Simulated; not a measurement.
Results of a calculation; reference values are marked as such.
All-electron atom: Tl in [Xe] 4f14 5d10 6s1 6p2 (not the ground configuration).

Level of theory: scalar-relativistic Kohn-Sham, BLYP, spin-polarised, spherical densities, point nucleus; open shells are filled with parallel spins first (spin-orbit coupling, left out, can overturn this in heavy ions) (a radial shooting solver on a logarithmic mesh with Libxc functionals).

Energy parts (eV):
| part | energy |
|---|---|
| total | -550942.34 |
| kinetic | 620795.59 |
| electron-nucleus | -1374084.56 |
| Hartree | 212667.68 |
| exchange-correlation | -10321.04 |

Orbitals (lengths in bohr, moments of r in powers of bohr; r(90%) holds 90 % of the orbital's charge):
orbital  occ.  eigenvalue (eV)       <r^4>  r(90%)
1s up       1        -85648.40   3.750e-07  0.0299
1s down     1        -85648.36   3.750e-07  0.0299
2s up       1        -15250.69  0.00005442   0.107
2s down     1        -15250.67  0.00005442   0.107
2p up       3        -13114.90  0.00004487   0.102
2p down     3        -13114.88  0.00004487   0.102
3s up       1        -3641.130    0.001958   0.260
3s down     1        -3641.108    0.001958   0.260
3p up       3        -3026.621    0.002176   0.268
3p down     3        -3026.598    0.002176   0.268
3d up       5        -2390.627    0.001671   0.252
3d down     5        -2390.607    0.001671   0.252
4s up       1        -813.5767     0.04314   0.561
4s down     1        -813.5413     0.04314   0.561
4p up       3        -612.2044     0.05795   0.605
4p down     3        -612.1650     0.05794   0.605
4d up       5        -376.4117     0.07869   0.655
4d down     5        -376.3662     0.07867   0.655
5s up       1        -132.5689       1.072    1.25
5s down     1        -132.4818       1.070    1.25
4f up       7        -115.4788      0.1374   0.745
4f down     7        -115.4269      0.1373   0.745
5p up       3         -77.5983       1.976    1.46
5p down     3         -77.4886       1.957    1.45
5d up       5         -17.0106       9.478    2.14
5d down     5         -16.5942       8.842    2.10
6s up       1         -11.0969       72.07    3.59
6s down     0          -9.8084       73.01    3.60
6p up       2          -3.4565       361.2    5.36

The highest occupied level is 6p up at -3.457 eV. The configuration is held as typed, so some empty levels lie below it. Spin moment in Bohr magnetons: 3.

Cost: the run behind this took 0.47 s of wall time on one thread (processor not recorded).
